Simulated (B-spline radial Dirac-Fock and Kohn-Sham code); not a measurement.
ΔSCF core binding energies without Breit or QED terms, calculated with a radial atomic solver.

A sound run for the Db³⁺ ion, [Rn] 5f14 6d2 (predicted ground configuration): The ground state converged in 10 iterations, with total energy -39696.53330 Ha, virial ratio 1.74838 and highest orbital energy -31.36 eV. ΔSCF binding energies: K (1s) 161945.6 eV, L3 (2p3/2) 23517.1 eV, M5 (3d5/2) 5198.4 eV.

A second run, with one unsound setting: The ground state converged in 10 iterations, with total energy -39695.53847 Ha, virial ratio 1.74851 and highest orbital energy -31.38 eV. ΔSCF binding energies: K (1s) 161944.0 eV, L3 (2p3/2) 23517.3 eV, M5 (3d5/2) 5198.2 eV.

```
iter   energy (Ha)        error
   1   -39690.06589275  6.52e+00
   2   -39695.20718106  3.50e-01
   3   -39695.49913263  1.38e-01
   4   -39695.53348627  5.69e-02
   5   -39695.53801508  1.19e-02
   6   -39695.53846385  1.32e-03
   7   -39695.53847150  1.14e-04
   8   -39695.53847160  8.84e-05
   9   -39695.53847170  6.79e-06
  10   -39695.53847170  1.75e-07
```

Question: Which fault fits the second run best?
A. speed of light below Z
B. damping too heavy
C. too few quadrature points
D. unbound anion

Answer: C. The input had points = 2: points is too small to integrate the splines.
